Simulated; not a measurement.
Mo+, 41 electrons, occupied as [Kr] 4d5 (the NIST ground configuration).

Calculated with a radial shooting solver on a logarithmic mesh with Libxc functionals: Dirac Kohn-Sham, OLYP, spin-unpolarised, spherical densities, point nucleus; open shells are shared between the two j in proportion to 2j + 1.

Energy parts (hartree):
total: -4050.60450
kinetic: 4200.23039
electron-nucleus: -9776.81415
Hartree: 1651.30100
exchange-correlation: -125.32173

Orbitals (lengths in bohr, moments of r in powers of bohr; <r^-3> diverges for s and p1/2; r(90%) holds 90 % of the orbital's charge):
orbital  occ.  eigenvalue (hartree)  <r^-3>     <r^2>  r(90%)   <1/r>  small-component weight
1s1/2       2             -728.2900       -  0.001669  0.0630   43.54                2.35e-02
2s1/2       2             -103.1481       -   0.02779   0.237   9.913                4.81e-03
2p1/2       2             -94.92345       -   0.02098   0.214   9.889                4.82e-03
2p3/2       4             -91.00831    2397   0.02235   0.220   9.416                4.66e-03
3s1/2       2             -17.77665       -    0.2103   0.633   3.393                1.28e-03
3p1/2       2             -14.64595       -    0.2084   0.640   3.293                1.23e-03
3p3/2       4             -13.99999   400.7    0.2186   0.655   3.179                1.19e-03
3d3/2       4              -8.47120   58.58    0.2046   0.659   2.992                1.08e-03
3d5/2       6              -8.34852   55.85    0.2079   0.664   2.962                1.06e-03
4s1/2       2              -2.61116       -     1.394    1.62   1.232                2.87e-04
4p1/2       2              -1.72534       -     1.697    1.81   1.109                2.40e-04
4p3/2       4              -1.63460   56.33     1.785    1.85   1.076                2.30e-04
4d3/2       2              -0.38148   3.988     4.289    3.03  0.7272                1.13e-04
4d5/2       3              -0.37342   3.759     4.401    3.08  0.7183                1.11e-04
5s1/2       0              -0.34931       -     12.99    5.03  0.3799                3.42e-05
5p1/2       0              -0.21998       -     21.49    6.45  0.2878                1.92e-05
5p3/2       0              -0.21465   3.308     22.40    6.57  0.2807                1.83e-05

The highest occupied level is 4d5/2 at -10.161 eV. For comparison, the ionisation energy in NIST's Atomic Spectra Database is 16.2 eV (semi-empirical). In exact Kohn-Sham theory the highest level is minus the ionisation energy, but local and semilocal functionals leave it too shallow, through self-interaction and a potential that decays too fast; potentials with the right tail come closer.

Beside tabulated values, note that spin-unpolarised runs miss the spin-polarisation part of the exchange energy of open shells.

The run behind this needed 0.16 s of wall time on one thread (processor not recorded).
